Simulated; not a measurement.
Results of a calculation; reference values are marked as such.
Exchange energies: the exact (Fock) value of the Kohn-Sham orbitals and density-functional approximations, in hartree. Species: Cd+ [Kr] 4d10 5s1; Al3+ [Ne]; Hf68+ [He] 2s2. Code: a radial shooting solver on a logarithmic mesh with Libxc functionals. Model: non-relativistic Kohn-Sham, exchange-only LDA, spin-polarised, spherical densities, point nucleus. Every spin shell is full or empty, so the densities are truly spherical. Functionals are evaluated on that one density, not self-consistently.

| functional | Cd+ | Al3+ | Hf68+ |
|---|---|---|---|
| exact | -148.492 | -17.3460 | -58.3527 |
| LDA | -141.21 | -15.854 | -51.142 |
| B88 | -148.57 | -17.346 | -58.308 |
| PBE | -147.90 | -17.239 | -57.837 |
| PBEsol | -145.12 | -16.699 | -55.389 |
| revPBE | -148.11 | -17.331 | -58.506 |
| RPBE | -148.19 | -17.357 | -58.683 |
| PW86 | -148.28 | -17.436 | -58.799 |
| OPTX | -150.31 | -17.348 | -58.354 |
| B86b | -148.53 | -17.355 | -58.334 |
| APBE | -149.01 | -17.445 | -58.733 |
| revTPSS | -147.18 | -17.293 | -58.556 |
| r2SCAN | -148.38 | -17.372 | -58.015 |

Timing: 3 timed runs behind this took 0.08 to 0.3 s of wall time each, on one thread (processor not recorded).
